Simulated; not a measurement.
The gradient vanishes at this geometry of HOSi (charge +1), reached from a start meant as [HSiO]+ but with the positions of O and Si exchanged (point group C∞v).

```xyz
3

O     -0.1914     0.0059    -0.0035
Si     1.3492    -0.0415     0.0250
H     -1.1578     0.0356    -0.0214
```
Charge +1, spin multiplicity 1.

Is this stationary point a minimum or a saddle point for frozen-core CCSD(T)/def2-TZVP, restricted? Give the evidence from the Hessian.

Minimum. Modes (cm⁻¹): 393, 393, 1137, 3817. The intended structure, the isomer [HSiO]+ (bonds O1–Si2, Si2–H3), lies 266.8 kJ/mol higher at this level.
